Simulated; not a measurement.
Results of a calculation; reference values are marked as such.
All-electron atom: No I in [Rn] 5f14 7s2. Level of theory: Dirac Kohn-Sham, LDA (Slater exchange, Perdew-Wang correlation), spin-unpolarised, spherical densities, point nucleus (a radial shooting solver on a logarithmic mesh with Libxc functionals).

Normalised radial functions P(r) = r R(r) (large component), r in bohr:

r	5f5/2
0.0008216	0.0000
0.00115	0.0000
0.001622	0.0000
0.002269	0.0000
0.003201	0.0000
0.00448	0.0000
0.006319	0.0001
0.008842	0.0002
0.01247	0.0007
0.01745	0.0021
0.02462	0.0067
0.03445	0.0191
0.0486	0.0522
0.068	0.1254
0.09592	0.2648
0.1342	0.4491
0.1893	0.5703
0.2649	0.4209
0.3737	-0.1025
0.523	-0.7347
0.7377	-1.0606
1.032	-0.9349
1.456	-0.6001
2.038	-0.3105
2.874	-0.1294
4.022	-0.0446
5.673	-0.0111
7.939	-0.0018
11.2	-0.0001
15.67	0.0000
22.1	0.0000

5f5/2: eigenvalue -7.100 eV, 1 radial node at r = 0.354 bohr, <r> = 1.04 bohr, 90 % of the charge inside 1.68 bohr.

Cost: the run behind this took 0.26 s (wall time) on one thread (processor not recorded).
